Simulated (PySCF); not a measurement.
Compound: Ag(dadH)(OH)2, C2H6AgN2O2 (doublet state).
Bonds: Ag1–N2, Ag1–N5, Ag1–O10, Ag1–O12, N2–C3, C3–C4, C4–N5. Hydrogens: H6 on N2; H7 on C3; H8 on C4; H9 on N5; H11 on O10; H13 on O12.

Method used: PBE0-D3(BJ)/def2-SVP geometry optimisation, gas phase, def2 core potentials past Kr (PySCF 2.14.0).

(1) How far are the bound atoms from Ag1?

(2) List the angles at Ag1.

(3) What is the shape at Ag1?

(4) What are the other bond lengths?

(5) Give some angles away from the centre.

(6) What are the rotational constants (commonest isotopes, rigid rotor)?

Answers

(1) 4 atoms: O10 1.944 Å, O12 1.945 Å, N5 2.027 Å, N2 2.027 Å. The nearest atom not counted as bound is H11, at 2.37 Å (others tie with it).

(2) 
```csv
angle,degrees,distance of the outer atoms (Å)
N5–Ag1–O12,174.8,3.97
N2–Ag1–O10,174.8,3.97
N2–Ag1–O12,95.5,2.94
N5–Ag1–O10,95.5,2.94
O10–Ag1–O12,89.7,2.74
N2–Ag1–N5,79.4,2.59
```

(3) Square planar: angles from 79.4° to 174.8°; τ4 = (360° − α − β)/141° = 0.07 with α and β the two widest (0 for a square, 1 for a tetrahedron).

(4) N2–C3, C4–N5 1.328 Å; N2–H6, N5–H9 1.014 Å; C3–C4 1.404 Å; C3–H7, C4–H8 1.095 Å; O10–H11, O12–H13 0.967 Å.

(5) Ag1–N2–C3 113.8°, N2–C3–C4 116.5°, C3–C4–N5 116.4°.

(6) A = 3735, B = 1554, C = 1100 MHz: an asymmetric top.

Point group: C2 (tolerance 0.08 Å). Charge 0, doublet. ⟨S²⟩ = 0.758 (exact for a doublet: 0.75). PBE0-D3(BJ)/def2-SVP frequencies: not computed here.

For an open-shell metal species like this, the optimisation's SCF solution wasn't tested for stability and no frequencies at its level were run, so a lower state or another shape may exist.

The PBE0-D3(BJ)/def2-SVP geometry optimisation behind this (13 atoms in its input) took 2.4 min (wall time) on one thread (processor not recorded).
